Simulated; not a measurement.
Ce III, configuration [Xe] 6p2 (not the ground configuration).

Calculated with a radial shooting solver on a logarithmic mesh with Libxc functionals: Dirac Kohn-Sham, BLYP, spin-unpolarised, spherical densities, point nucleus; open shells fill j = l - 1/2 first.

Energy parts (eV):
total: -241218.72
kinetic: 258840.31
electron-nucleus: -586032.94
Hartree: 91681.77
exchange-correlation: -5707.86

Orbitals (lengths in bohr, moments of r in powers of bohr; r(max) is where P^2 peaks):
orbital,occ.,eigenvalue (eV),r(max),<1/r>
1s1/2,2,-40268.98,0.01574,63.36
2s1/2,2,-6469.192,0.08922,14.93
2p1/2,2,-6109.428,0.06797,14.92
2p3/2,4,-5662.710,0.07323,13.51
3s1/2,2,-1416.499,0.2549,5.388
3p1/2,2,-1264.202,0.2416,5.301
3p3/2,4,-1176.456,0.2530,4.950
3d3/2,4,-910.1160,0.2033,4.815
3d5/2,6,-891.2802,0.2066,4.727
4s1/2,2,-309.1794,0.5925,2.242
4p1/2,2,-252.5093,0.6016,2.140
4p3/2,4,-233.4358,0.6257,2.025
4d3/2,4,-140.2621,0.6452,1.813
4d5/2,6,-136.8885,0.6531,1.785
5s1/2,2,-63.4382,1.345,0.9112
5p1/2,2,-47.0464,1.455,0.8192
5p3/2,4,-43.8654,1.515,0.7801
5d3/2,0,-21.3076,1.898,0.5807
5d5/2,0,-20.9421,1.923,0.5725
6s1/2,0,-17.5076,3.119,0.3811
6p1/2,2,-13.4335,3.577,0.3302
6p3/2,0,-12.8795,3.708,0.3185

The highest occupied level is 6p1/2 at -13.433 eV. The configuration is held as typed, so some empty levels lie below it. The density falls to 0.001 e/bohr^3 at r = 5.12 bohr. Summed over all electrons, <r^2> = 68.73 bohr^2, which gives a Langevin (diamagnetic) susceptibility term of -54.4 x 10^-6 cm^3/mol.

Run time: the run behind this took 0.14 s of wall time on one thread of Arm Neoverse V2. The host was shared with other jobs, which can slow a run.
